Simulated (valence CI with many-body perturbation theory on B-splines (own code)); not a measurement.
Results of a calculation; reference values are marked as such.
## Ra LXXXII: what each term of the Hamiltonian does

Level of theory: valence CI with perturbative core correlation (CI+MBPT): five valence electrons over a frozen Dirac-Fock core [He], radial functions for each j: 9 s, 9 p, 8 d, 6 f, 3 g, 1 h, with the one-electron correlation potential Σ1 (screened to all orders), the two-electron term Σ2, the three-electron term Σ3, Breit, model QED; selected single and double excitations, second order for the rest (own B-spline code, finite nucleus).

No measured spectrum was set against this ion. As an estimate, large intervals hold to a few tenths of a per cent, small ones and those within an open d or f shell to about a per cent. Among the levels kept, up to 1200 cm⁻¹ of a level comes from second order outside the variational space, and about a tenth of that is noise between levels of different J, which matters for small intervals.

Each rung adds one term. CI alone is the Dirac-Coulomb CI over the frozen core; QED comes last and gives the full result, which names the levels. Energies are above (2s^2 2p1/2^2 2p3/2) J=3/2 on the same rung, in Ry.

Levels are named by their leading jj configuration (3d3/2^4 stands for four electrons in 3d with j = 3/2), which in mixed levels can hold well under half, so a name can repeat and another be missing. Letters in brackets count levels of one name in rising energy.

```
                       Level  CI alone
  (2s^2 2p1/2 2p3/2^2) J=3/2     235.6
  (2s^2 2p1/2 2p3/2^2) J=5/2     238.5
  (2s^2 2p1/2 2p3/2^2) J=1/2     242.1
  (2s 2p1/2^2 2p3/2^2) J=5/2     270.5
  (2s 2p1/2^2 2p3/2^2) J=1/2     279.2
  (2s 2p1/2^2 2p3/2^2) J=3/2     280.2
        (2s^2 2p3/2^3) J=3/2     478.8
(2s 2p1/2 2p3/2^3) J=3/2 [a]     508.2
    (2s 2p1/2 2p3/2^3) J=5/2     512.8
    (2s 2p1/2 2p3/2^3) J=1/2     518.1
(2s 2p1/2 2p3/2^3) J=3/2 [b]     519.1
     (2p1/2^2 2p3/2^3) J=3/2     556.3
          (2s 2p3/2^4) J=1/2     755.5
       (2p1/2 2p3/2^4) J=1/2     794.9
     (2s^2 2p1/2^2 3s) J=1/2     912.1
  (2s^2 2p1/2^2 3p1/2) J=1/2     922.4
```

Question: What do these energies become with core correlation, Breit and QED?

Answer: (2s^2 2p1/2 2p3/2^2) J=3/2 232.9 (-2.74); (2s^2 2p1/2 2p3/2^2) J=5/2 234.5 (-4.03); (2s^2 2p1/2 2p3/2^2) J=1/2 239.8 (-2.38); (2s 2p1/2^2 2p3/2^2) J=5/2 266.8 (-3.71); (2s 2p1/2^2 2p3/2^2) J=1/2 276.9 (-2.36); (2s 2p1/2^2 2p3/2^2) J=3/2 277.0 (-3.19); (2s^2 2p3/2^3) J=3/2 473.4 (-5.41); (2s 2p1/2 2p3/2^3) J=3/2 [a] 502.5 (-5.65); (2s 2p1/2 2p3/2^3) J=5/2 505.7 (-7.04); (2s 2p1/2 2p3/2^3) J=1/2 512.4 (-5.62); (2s 2p1/2 2p3/2^3) J=3/2 [b] 512.8 (-6.33); (2p1/2^2 2p3/2^3) J=3/2 550.3 (-6.04); (2s 2p3/2^4) J=1/2 747.4 (-8.08); (2p1/2 2p3/2^4) J=1/2 786.1 (-8.81); (2s^2 2p1/2^2 3s) J=1/2 911.5 (-0.58); (2s^2 2p1/2^2 3p1/2) J=1/2 921.8 (-0.58).

Question: How does the ionisation energy move along the ladder, and which term matters most?

Answer: CI alone 24191, + Σ1 24191, + Σ2 24192, + Σ3 24192, + Breit 24169, + QED 24163 eV. The largest step is Breit, -23 eV. NIST lists 24160 ± 160 eV (theoretical).

Run time: the calculation behind this took 2.9 min (wall time) on one thread of Arm Neoverse V1. The host was shared, so the time is rough.
